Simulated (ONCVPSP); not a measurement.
# BLYP ONCV dataset for indium, fully relativistic all-electron reference.

- Element: In
- Generator: ONCVPSP 4.0.1
- Type: optimised norm-conserving Vanderbilt (ONCV)
- Functional: BLYP
- Relativity: fully relativistic
- Frozen core: [Kr]
- Valence charge: 13
- Reference configuration: 4d10 5s2 (charge +1)
- Partial waves: 5s: rc 1.80 bohr, ncon 5, nbas 10, qcut 3.5 1/bohr, 2 projectors, debl 3.5 Ha; p scattering state at 0.3 Ha: rc 1.70 bohr, ncon 4, nbas 8, qcut 5.9 1/bohr, 1 projector; 4d: rc 1.25 bohr, ncon 4, nbas 9, qcut 14.1 1/bohr, 2 projectors, debl 3.1 Ha
- Local potential: polynomial inside 1.20 bohr (lpopt 2, dvloc0 0 Ha)
- Core correction: Teter function, fcfact 4.5, rcfact 1.15

Open shells are filled in proportion to 2j + 1.

**Question.** Does this generation succeed?

**Answer.** No. ONCVPSP 4.0.1 stopped with "ERROR pspot: first pseudo wave function has node, program will stop": the optimised pseudo-wave of the first projector has a node, so the radial equation cannot be inverted for a potential. It happened in the p channel.

Timing: the ONCVPSP run behind this lasted 0.8 s of wall time on one thread (processor not recorded).
